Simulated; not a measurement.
Reactions of `BCC(C)=O`.

Isolated molecules relaxed with PBE0-D4/def2-TZVP; ΔE leaves out vibrations. CCSD(T)/CBS adds triple-zeta CCSD(T) − MP2 to the extrapolated MP2 energy (def2 sets, frozen cores). This one scheme is used for every species. Functionals use def2-TZVPP. For As, Se outer-core shells are correlated without core-valence functions, which leaves a few kJ/mol of doubt a bond. Scalar relativity is left out up to krypton. One conformer a species, not always the lowest.

```csv
reaction,CCSD(T)/CBS(def2) (kJ/mol)
`BCC(C)=O` + `C[SiH](F)Cl` → `BC[SiH](F)Cl` + acetone,?
`BCC(C)=O` + `CS[SiH2]O` → `BO[SiH2]SC` + acetone,?
`BCC(C)=O` + `OC(F)=[Se]` → `BCOC(F)=[Se]` + acetaldehyde,68
`BCC(C)=O` + `FCS` → `BCSCF` + acetaldehyde,32
`BCC(C)=O` + `N=CF` → `BN=CF` + acetone,-104
`BCC(C)=O` + `C=CSC` → `C=CSCC` + `BCC=O`,20
`BCC(C)=O` + `CCC=O` → `CCC(=O)CC(C)=O` + BH₃,?
`BCC(C)=O` + `C=CC(=O)O` → methyl acrylate + `BCC=O`,69
`BCC(C)=O` + `N[SiH]1CN1` → `BN[SiH]1CN1` + acetone,-132
`BCC(C)=O` + `N[AsH2]` → `B[AsH]N` + acetone,-15
```

Q: Fill in the missing values. (An estimate is asked.)

A: The calculation gave: `BCC(C)=O` + `C[SiH](F)Cl` → `BC[SiH](F)Cl` + acetone: -9.4 kJ/mol; `BCC(C)=O` + `CS[SiH2]O` → `BO[SiH2]SC` + acetone: -128.6 kJ/mol; `BCC(C)=O` + `CCC=O` → `CCC(=O)CC(C)=O` + BH₃: +20.1 kJ/mol.

Largest T1 diagnostic: 0.016, for `OC(F)=[Se]`.

Wall-clock times of runs on species here (4 to 18 atoms): PBE0-D4/def2-TZVPP single point (25 runs), 0.45 to 7.5 s each on 2 to 4 threads, plus one NVIDIA H100 GPU for 2 of the runs; PBE0-D4/def2-TZVP vibrational analysis (19 runs), 3.5 s to 3 min each on 2 to 4 threads. They ran on various AMD EPYC, Arm Neoverse and Intel Xeon processors (where recorded). Some hosts and some GPUs were shared, so the times are rough. The program was a development build.
